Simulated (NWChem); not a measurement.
```tsv
	SMILES	formula	geometry optimised at
A	[ZnH][GeH3]	ZnGeH4	PBE0/def2-SVP
B	NB(Cl)Cl	BNH2Cl2	PBE0/def2-SVP
C	[NH2][Ga]([Cl])[Cl]	GaNH2Cl2	PBE0/def2-SVP
D	[GeH3][CdH]	CdGeH4	PBE0/def2-SVP
```

### Question
Rank by static isotropic polarisability, lowest first, as NWChem gives it at PBE0/def2-SVPD; def2 core potentials past Kr. Flexible species stand in one conformer each, which need not be the lowest.

### Answer
B (50.4 bohr³), C (62.5 bohr³), A (64.8 bohr³), D (72.1 bohr³)
